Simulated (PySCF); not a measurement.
Job file and geometry (Å, from PBE0-D3(BJ)/def2-SVP) of an NMR shielding run on GaH2(iPr) (SMILES [H][Ga]([H])[CH](C)C), PySCF 2.14.0, density-fitted response routines, GIAO PBE0/pcSseg-1 Ga:pcSseg-2 NMR shielding, non-relativistic, gas phase; density fitting, a coarse starting grid and PySCF grid level 2 are the driver's defaults:

```
$ OMP_NUM_THREADS=1 python probes_run.py task.json out

{"job": {"kind": "nmr", "xc": "PBE0", "basis": {"default": "pcSseg-1", "Ga": "pcSseg-2"}}, "charge": 0, "multiplicity": 1}
Ga     1.296876     1.355956    -0.035610
H      2.870444     1.414064     0.062668
H      0.481413     2.707850    -0.099658
C      0.287078    -0.358270    -0.045961
C     -0.665886    -0.432858    -1.237340
C     -0.464487    -0.512755     1.277106
H      1.024876    -1.175337    -0.126636
H     -0.137868    -0.396957    -2.204087
H     -1.392047     0.397655    -1.228860
H     -1.250410    -1.370670    -1.221927
H     -1.042622    -1.454572     1.297787
H      0.210001    -0.532496     2.149092
H     -1.186739     0.306290     1.435615
```

Question: Write the output of this run.

Answer: 
```
coarse grid: 45208 points
cycle   1  E = -2044.0856056032  dE = -5.131e-01  |g| = 1.128e+00  |ddm| = 2.912e+00
cycle   2  E = -2043.9884067532  dE =  9.720e-02  |g| = 1.516e+00  |ddm| = 9.712e-01
cycle   3  E = -2044.1799159130  dE = -1.915e-01  |g| = 9.462e-02  |ddm| = 5.968e-01
cycle   4  E = -2044.1806185674  dE = -7.027e-04  |g| = 2.763e-02  |ddm| = 5.801e-02
cycle   5  E = -2044.1807967611  dE = -1.782e-04  |g| = 3.846e-03  |ddm| = 2.031e-02
cycle   6  E = -2044.1808000433  dE = -3.282e-06  |g| = 1.071e-03  |ddm| = 3.885e-03
final grid: 95264 points
cycle   7  E = -2044.1808197408  dE =  1.131e-07  |g| = 1.296e-03  |ddm| = 2.498e-03
cycle   8  E = -2044.1808193287  dE =  4.121e-07  |g| = 1.806e-03  |ddm| = 2.750e-03
cycle   9  E = -2044.1808201829  dE = -8.543e-07  |g| = 8.620e-05  |ddm| = 1.606e-03
cycle  10  E = -2044.1808201844  dE = -1.472e-09  |g| = 2.666e-05  |ddm| = 9.303e-05
cycle  11  E = -2044.1808201844  dE = -4.093e-11  |g| = 1.801e-06  |ddm| = 9.122e-06
converged SCF energy = -2044.1808201844

GIAO shielding tensors (ppm)
atom      isotropic    diamagn.    paramagn.     s11        s22        s33       span
  0 Ga    1131.002    2640.969   -1509.967    931.443   1066.308   1395.255    463.812
  1 H       24.875      28.099      -3.224     19.417     21.067     34.140     14.723
  2 H       25.174      28.319      -3.145     20.129     21.776     33.617     13.489
  3 C      163.204     242.244     -79.040    149.660    166.351    173.600     23.940
  4 C      164.434     246.278     -81.844    152.690    155.681    184.930     32.240
  5 C      166.618     246.500     -79.882    155.207    158.193    186.455     31.247
  6 H       29.768      30.373      -0.605     26.636     27.351     35.316      8.680
  7 H       30.051      29.309       0.741     25.355     27.703     37.095     11.740
  8 H       30.112      29.894       0.218     26.137     28.458     35.742      9.605
  9 H       30.006      29.139       0.867     25.989     27.344     36.684     10.695
 10 H       30.004      29.126       0.878     26.092     27.210     36.710     10.618
 11 H       30.128      29.311       0.817     25.238     27.902     37.245     12.007
 12 H       30.296      29.927       0.369     26.224     28.617     36.048      9.824
```

Question: Turn these shieldings into chemical shifts. Chemical shifts δ = σref − σ; [Ga(H2O)6]3+ for 71Ga (σ = 1817.03 ppm); TMS for 1H (σ = 31.27 ppm), 13C (σ = 184.41 ppm), all at this level.

Answer: Averaging equivalent atoms: Ga 0: 686; H 1/2: 6.24; H 6: 1.50; H 7/8/9/10/11/12: 1.17; C 3: 21.2; C 4/5: 18.9 ppm. 

Relativistic effects, spin–orbit coupling among them, are left out; they matter for Ga and for the light atoms bonded to it.

Size and cost of the density-fitted run: 159 basis functions, 22 s wall time on 1 thread of an Arm Neoverse V1, shared host; peak memory 0.96 GiB.
